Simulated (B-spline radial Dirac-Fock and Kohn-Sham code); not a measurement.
**Binding energies of Sg⁸⁹⁺**

System: Sg⁸⁹⁺ in the configuration [Ne] 3s2 3p5 (predicted ground configuration); nuclear rms radius 5.9666 fm (A = 269).

These are calculated numbers from a radial atomic solver; the model is Dirac-Fock energy differences between relaxed states, corrected for Breit and QED terms. Correlation and solid-state effects are left out. Energies are counted from the vacuum level. Subshells whose hole state is unreliable or did not converge are left out.

All terms are in eV, carry their sign (relaxation lowers the binding energy) and add up to the binding energy; ⟨r⟩ is the mean radius of the orbital in the initial state.

```
  subshell  −ε (Koopmans)  relaxation    Gaunt  retardation  self-energy  vacuum polarisation  binding energy  ⟨r⟩ (bohr)
    K (1s)       175035.7      -47.17  -878.93        84.12      -628.59               198.04        173763.2       0.011
   L1 (2s)        41711.2       -9.82  -114.46         9.17      -116.99                36.57         41515.7       0.044
L2 (2p1/2)        40774.9      -14.13  -184.41        11.43       -21.32                 7.50         40574.0       0.035
   M1 (3s)        16389.3       -1.18   -29.46         3.21       -30.63                 9.78         16341.1       0.112
 M2,3 (3p)        14559.0       -1.19   -32.99         6.47        -5.13                 0.63         14526.8       0.122
```

For the deepest level, K (1s), the Breit terms make up -0.457 % of the binding energy, QED -0.248 % and orbital relaxation -0.027 %.

Going to the tabulated ground configuration of the next ion removes an electron from M2,3 (3p), computed at 14526.8 eV. NIST lists 13800 ± 300 eV as the ionisation energy of this species (theoretical), -726.85 eV from the computed value. Where a p, d or f shell is open in either ion the computed value averages over both j values and all terms, while the table refers to the lowest levels; that difference holds spin-orbit splitting (largest in heavy or highly charged ions), term energies where several electrons share open shells, and correlation, and it can reach 10 % or more.
